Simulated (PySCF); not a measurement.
Geometry:
```tsv
atom	x (Å)	y (Å)	z (Å)
In1	1.314	-0.511	1.068
H2	2.032	1.030	1.354
H3	1.645	-2.118	1.573
O4	-0.836	-0.230	1.135
C5	-1.482	0.682	1.981
In6	-1.381	-0.581	-0.936
H7	-1.921	-2.205	-1.065
H8	-1.896	0.937	-1.572
O9	0.787	-0.586	-1.036
C10	1.518	0.039	-2.057
H11	-2.031	0.163	2.787
H12	-2.208	1.306	1.428
H13	-0.763	1.375	2.457
H14	1.934	-0.703	-2.763
H15	2.363	0.624	-1.650
H16	0.892	0.742	-2.637
```

Theoretical values (PySCF): NMR shieldings at PBE0/pcSseg-1 (def2-TZVP on In)/GIAO, structure optimised with PBE0-D3(BJ)/def2-SVP. Rapidly exchanging positions averaged, no solvent model, scalar relativity only through the core potential, single conformer.

Referencing at the same level of theory: TMS for ¹³C (184.41 ppm), ¹H (31.27 ppm); ¹⁷O (334.56 ppm) vs H2O.

```csv
atoms,nucleus,count,δ (ppm)
C5/C10,¹³C,2,?
O4/O9,¹⁷O,2,12.1
H2/H3/H7/H8,¹H,4,?
H11/H12/H13/H14/H15/H16,¹H,6,3.75
```

Question: Complete the table.

Answer: 
- C5/C10: 57.3 ppm, carbon bonded to O, 3 H
- H2/H3/H7/H8: 5.31 ppm, hydrogen on a In bonded to 2 O

In is described by an effective core potential, so it has no shielding of its own here; spin–orbit effects on the atoms bonded to it, which can be large, are absent, and the values of these neighbours are rough. Shifts are as computed, not scaled to solution data. Of 1309 compounds with measured shifts, 239 miss one by over three times the rms of a fit or turn the order of signals round; such compounds aren't used in these exercises. Experimental scales use liquid or dissolved standards, which lie at an offset from isolated H2O (liquid H2O: subtract about 36 ppm).

The PBE0/pcSseg-1 In:def2-TZVP NMR shielding run behind this (16 atoms in its input) needed 44 s (wall time) on one thread of Arm Neoverse V1, with a peak memory of 1.1 GiB. The host was shared with other jobs.
